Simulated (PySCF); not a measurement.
## Finite-field polarisability of Sn²⁺ (tin, charge +2)

[Kr] 4d10 5s2, closed-shell 1S. Calculation: PySCF 2.14, in aug-cc-pVQZ-PP with ECP28MDF; scalar relativity through the core potential. Frozen: 4s2 4p6 4d10. Energy changes in a uniform field (μhartree):

```json
{"axis": "x", "F (au)": "0.0034", "HF": "-102.687", "MP2": "-100.321", "CCSD": "-98.512", "CCSD(T)": "-98.512"}
{"axis": "x", "F (au)": "0.0068", "HF": "-410.772", "MP2": "-401.311", "CCSD": "-394.086", "CCSD(T)": "-394.086"}
```

Q: Derive α along x at CCSD(T) from the two fields.

A: With ΔE = −αF²/2 − γF⁴/24, α = −(16 ΔE(F) − ΔE(2F))/(6F²) = 17.04 bohr³.

Q: And the mean polarisability at each level?

A: HF 17.77, MP2 17.36, CCSD 17.04, CCSD(T) 17.04 bohr³.
